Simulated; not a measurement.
All-electron atom: Sg12+ in [Rn] 5f6 6d2 (not the ground configuration). Method: scalar-relativistic Kohn-Sham, exchange-only LDA, spin-unpolarised, spherical densities, point nucleus; computed with a radial shooting solver on a logarithmic mesh with Libxc functionals.

Normalised radial functions P(r) = r R(r), r in bohr:

r              5s       7s
0.001362   0.2951   0.0899
0.001572   0.3127   0.0952
0.001831   0.3303   0.1006
0.002131   0.3462   0.1054
0.002481   0.3595   0.1095
0.002888   0.3690   0.1123
0.003336   0.3733   0.1136
0.003883   0.3712   0.1129
0.004521   0.3605   0.1097
0.005263   0.3393   0.1032
0.006078   0.3077   0.0935
0.007075   0.2602   0.0790
0.008237   0.1969   0.0597
0.009589   0.1168   0.0352
0.01116    0.0207   0.0059
0.01289   -0.0828  -0.0256
0.01501   -0.2004  -0.0615
0.01747   -0.3183  -0.0973
0.02034   -0.4245  -0.1295
0.02368   -0.5035  -0.1533
0.02735   -0.5369  -0.1631
0.03184   -0.5116  -0.1548
0.03706   -0.4105  -0.1232
0.04315   -0.2296  -0.0673
0.05023    0.0189   0.0090
0.05801    0.2865   0.0906
0.06753    0.5497   0.1697
0.07862    0.7230   0.2198
0.09153    0.7354   0.2188
0.1066     0.5422   0.1537
0.1231     0.1779   0.0372
0.1433    -0.3193  -0.1162
0.1668    -0.7852  -0.2507
0.1942    -1.0424  -0.3078
0.226     -0.9535  -0.2459
0.261     -0.5234  -0.0785
0.3039     0.1902   0.1587
0.3538     0.9538   0.3593
0.4118     1.5247   0.4185
0.4794     1.7432   0.2804
0.5537     1.6144  -0.0024
0.6446     1.2416  -0.3444
0.7504     0.8001  -0.5716
0.8736     0.4311  -0.5571
1.009      0.2016  -0.2956
1.175      0.0740   0.1548
1.367      0.0216   0.6144
1.592      0.0049   0.9098
1.853      0.0008   0.9511
2.14       0.0001   0.7863
2.491      0.0000   0.5139
2.9        0.0000   0.2658
3.377      0.0000   0.1069
3.931      0.0000   0.0325
4.54       0.0000   0.0079
5.285      0.0000   0.0012
6.153      0.0000   0.0001

5s: eigenvalue -828.02 eV, 4 radial nodes at r = 0.0115, 0.0497, 0.130, 0.293 bohr, <r> = 0.501 bohr, 90 % of the charge inside 0.703 bohr. 7s (empty): eigenvalue -147.51 eV, 6 radial nodes at r = 0.0115, 0.0494, 0.128, 0.275, 0.553, 1.12 bohr, <r> = 1.77 bohr, 90 % of the charge inside 2.42 bohr.

Run time: the run behind this took 0.2 s of wall time on one thread of Arm Neoverse V2. The host was shared with other jobs.
